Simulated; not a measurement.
Results of a calculation; reference values are marked as such.
Question: The mean radii <r> (bohr) of the occupied orbitals of an atom or ion are listed with their occupations. Code: a radial shooting solver on a logarithmic mesh with Libxc functionals. Model: scalar-relativistic Kohn-Sham, r2SCAN, spin-polarised, spherical densities, finite nucleus; meta-GGA in the generalised Kohn-Sham scheme; Fermi nuclear charge, rms radius of each element as measured or else 0.836 A^(1/3) + 0.57 fm.

orbital  occ.       <r>
1s up       1  0.008965
1s down     1  0.008965
2s up       1   0.03773
2s down     1   0.03773
2p up       3   0.03920
2p down     3   0.03920
3s up       1   0.09918
3s down     1   0.09918
3p up       3    0.1105
3p down     3    0.1105
3d up       5    0.1026
3d down     5    0.1026
4s up       1    0.2115
4s down     1    0.2115
4p up       3    0.2413
4p down     3    0.2413
4d up       5    0.2498
4d down     5    0.2498
4f up       7    0.2361
4f down     7    0.2361
5s up       1    0.4155
5s down     1    0.4155
5p up       3    0.4857
5p down     3    0.4857
5d up       5    0.5440
5d down     5    0.5439
6s up       1    0.8243
6s down     1    0.8244
5f up       7    0.6251
5f down     7    0.6251
6p up       3     1.027
6p down     3     1.027
6d up       5     1.352
6d down     5     1.347
7s up       1     1.887
7s down     1     1.872
7p up       3     2.824
7p down     2     2.858

Name the element and its charge. Open shells, if any, are filled with parallel spins first.

Answer: Z = 117, tennessine, charge 0: Ts in [Rn] 5f14 6d10 7s2 7p5. The 1s radius gives Z: for a bare nucleus <r> = (2 gamma + 1)/(2Z) with gamma = sqrt(1 - (Z/c)^2), 0.008723 bohr for Z = 117, and screening makes it slightly larger (0.008965 here). The occupations add up to 117, and the charge is Z minus that.

Time and hardware: the run behind this took 4.2 s of wall time on one thread (processor not recorded).
